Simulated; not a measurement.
Reactions of AlFH4N2 (`[NH2][Al]([NH2])[F]`).

Gas-phase electronic energies from the program, PBE0-D4/def2-TZVP geometries. CCSD(T)/CBS is the MP2 limit (def2-TZVPP, def2-QZVPP) plus CCSD(T) − MP2 in def2-TZVPP, frozen cores. This one scheme is used for every species. Elements past krypton have def2 core potentials. For Ge, Te outer-core shells are correlated without core-valence functions, which leaves a few kJ/mol of doubt a bond. Scalar relativity is left out up to krypton. Each species was taken in one conformer, which may not be the lowest.

```
                                                                                              reaction  CCSD(T)/CBS(def2) (kcal/mol)
           `[NH2][Al]([NH2])[F]` + `C[O][GeH]([F])[S]C` → `C[O][Al]([NH2])[NH2]` + `C[S][GeH]([F])[F]`                          10.3
                             `[NH2][Al]([NH2])[F]` + `[SiH3][TeH]` → `[NH2][Al]([F])[TeH]` + `N[SiH3]`                          -2.6
               `[NH2][Al]([NH2])[F]` + `O[SiH2][AlH][Cl]` → `[NH2][Al]([NH2])[Cl]` + `O[SiH2][AlH][F]`                             ?
                                            `[NH2][Al]([NH2])[F]` + H₂S → `[NH2][Al]([NH2])[SH]` + H–F                             ?
`[NH2][Al]([NH2])[F]` + `CN(C)[Si](O)(N(C)C)N(C)C` → `[NH2][Al]([OH])[F]` + `CN(C)[Si](N)(N(C)C)N(C)C`                           2.2
               `[NH2][Al]([NH2])[F]` + `CC(F)[SiH2][SiH3]` → `[NH2][Al]([NH2])[SiH2][SiH3]` + `CC(F)F`                          43.9
                                             `[NH2][Al]([NH2])[F]` + PH₃ → `[NH2][Al]([F])[PH2]` + NH₃                           8.7
                                          `[NH2][Al]([NH2])[F]` + CH₃OH → `C[O][Al]([NH2])[NH2]` + H–F                          14.1
```

Q: Fill in the missing values. (Estimate.)

A: Computed: `[NH2][Al]([NH2])[F]` + `O[SiH2][AlH][Cl]` → `[NH2][Al]([NH2])[Cl]` + `O[SiH2][AlH][F]`: +0.5 kcal/mol; `[NH2][Al]([NH2])[F]` + H₂S → `[NH2][Al]([NH2])[SH]` + H–F: +17.9 kcal/mol.

Largest T1 diagnostic: 0.013, for PH₃.

Wall-clock times of runs on species here (2 to 31 atoms): PBE0-D4/def2-TZVPP single point (23 runs), 0.15 to 4.1 s each on 2 to 11 threads, plus one NVIDIA H100 GPU for 3 of the runs; PBE0-D4/def2-TZVP vibrational analysis (19 runs), 1.2 s to 2.9 min each on 2 to 4 threads. They ran on various AMD EPYC, Arm Neoverse and Intel Xeon processors (where recorded). Some hosts and some GPUs were shared, so the times are rough. The program was a development build.
